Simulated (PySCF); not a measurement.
**Two-component Hartree-Fock for Bk⁷⁹⁺ (berkelium, charge +79)**

Start: [Ar]. Calculated with PySCF 2.14 in an even-tempered Gaussian basis (17 s from 11 bohr⁻², ratio 2.6; 15 p from 15 bohr⁻², ratio 2.6; 5 d from 15 bohr⁻², ratio 2.8; 3 f from 220 bohr⁻², ratio 2.8): generalised Hartree-Fock with the X2C-1e Hamiltonian and a Gaussian nucleus; spin-orbit coupling (SO) screened by Boettger's factors.

```tsv
spinor shell	electrons	ε, screened SO (eV)	weight of nominal j (screened SO)	rms radius, screened SO (bohr)
1s1/2	2	-139503.6	1.000	0.0140
2s1/2	2	-32386.8	1.000	0.0565
2p1/2	2	-31562.3	1.000	0.0470
2p3/2	4	-26493.0	1.000	0.0569
3s1/2	2	-12721.2	1.000	0.138
3p1/2	2	-12384.4	1.000	0.130
3p3/2	4	-11029.8	1.000	0.147
```

```
   quantity   screened SO
E (hartree)  -24224.34042
        M_J             0
       ⟨J²⟩         0.000
       ⟨L²⟩         0.202
       ⟨S²⟩         0.202
```

Breit and QED terms are absent; they matter most for the inner s and p1/2 levels.

Densities and radii are taken from the X2C orbitals without a picture-change correction, which distorts them close to the nucleus.
